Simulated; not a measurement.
Cost and result for the atomization energy of C$_{2}$H$_{4}$FNOSi (`OC(F)=C=N[SiH3]`) (10 atoms, 9 bonds).

```xyz
10

O     0.076   -0.484   -2.629
C    -0.588    0.196   -1.678
F    -1.254    1.287   -2.103
C    -0.533   -0.085   -0.397
N    -0.530   -0.393    0.779
Si    0.623    0.050    2.026
H    -0.541   -1.023   -3.139
H     1.711    0.923    1.511
H     1.181   -1.218    2.550
H    -0.147    0.747    3.081
```

Charge 0, multiplicity 1. The structure was optimised at the PBE0-D4/def2-TZVP level. It is one conformer, not always the lowest. Program: an electronic-structure code. All runs use 4 threads of an Arm Neoverse V2 on a shared host. Times are those of one run each, without the atoms' runs, and a repeat can differ threefold. Electronic energies, without spin–orbit coupling; frozen cores. CCSD(T)/CBS adds CCSD(T) − MP2 in def2-TZVPP to the MP2 limit, and its time is that of the two runs behind it. T1 = 0.014. B3LYP takes the VWN-RPA correlation (the form of Gaussian; ORCA's B3LYP/G).

CCSD(T)/CBS is a level of theory with its own doubt, some kJ/mol a heavy atom from the limit and from the frozen cores, so smaller differences don't rank the functionals.

```csv
level,functions,wall time
PBE-D4/def2-TZVPP (with forces),253,2 s
PBE0-D4/def2-TZVPP,253,2.4 s
B3LYP-D4/def2-TZVPP (with forces),253,3.7 s
r2SCAN-D4/def2-TZVPP (with forces),253,3.9 s
B2PLYP/def2-TZVPP,253,4.7 s
ωB97X-V/def2-TZVPP,253,6.5 s
ωB97M-V/def2-TZVPP (with forces),253,10 s
MP2/def2-QZVPP,475,18 s
CCSD(T)/def2-TZVPP,253,3 min
CCSD(T)/CBS(def2),–,3.3 min
```

(1) What atomization energy does each give, and how far from CCSD(T)/CBS? (Best estimate.)

## Answers

(1) The program gave:
```json
{"level": "PBE-D4/def2-TZVPP (with forces)", "atomization (kcal/mol)": "946.5", "difference from CCSD(T)/CBS": "41.0", "per bond": "4.6"}
{"level": "PBE0-D4/def2-TZVPP", "atomization (kcal/mol)": "912.2", "difference from CCSD(T)/CBS": "6.7", "per bond": "0.7"}
{"level": "B3LYP-D4/def2-TZVPP (with forces)", "atomization (kcal/mol)": "911.6", "difference from CCSD(T)/CBS": "6.1", "per bond": "0.7"}
{"level": "r2SCAN-D4/def2-TZVPP (with forces)", "atomization (kcal/mol)": "912.3", "difference from CCSD(T)/CBS": "6.8", "per bond": "0.8"}
{"level": "B2PLYP/def2-TZVPP", "atomization (kcal/mol)": "900.1", "difference from CCSD(T)/CBS": "-5.4", "per bond": "-0.6"}
{"level": "ωB97X-V/def2-TZVPP", "atomization (kcal/mol)": "912.6", "difference from CCSD(T)/CBS": "7.1", "per bond": "0.8"}
{"level": "ωB97M-V/def2-TZVPP (with forces)", "atomization (kcal/mol)": "912.6", "difference from CCSD(T)/CBS": "7.1", "per bond": "0.8"}
{"level": "MP2/def2-QZVPP", "atomization (kcal/mol)": "920.8", "difference from CCSD(T)/CBS": "15.3", "per bond": "1.7"}
{"level": "CCSD(T)/def2-TZVPP", "atomization (kcal/mol)": "876.1", "difference from CCSD(T)/CBS": "-29.4", "per bond": "-3.3"}
{"level": "CCSD(T)/CBS(def2)", "atomization (kcal/mol)": "905.5", "difference from CCSD(T)/CBS": "0.0", "per bond": "0.0"}
```

The D4 term adds +7.2 kcal/mol with B3LYP and +3.8 kcal/mol with PBE0; it sums over pairs of atoms, weighted by their polarisabilities, and B3LYP, whose exchange is more repulsive, gets the larger term. From PBE to PBE0 (25 % exact exchange), in def2-TZVPP and without D4, the atomization energy moves by −33.6 kcal/mol: exact exchange takes away binding that semilocal exchange gives to molecules. In def2-TZVPP, CCSD(T) changes the Hartree–Fock value by +274.1 kcal/mol (the triples alone add +20.4 kcal/mol) and MP2 changes it by +301.3 kcal/mol; breaking electron pairs costs correlation energy, which Hartree–Fock lacks.
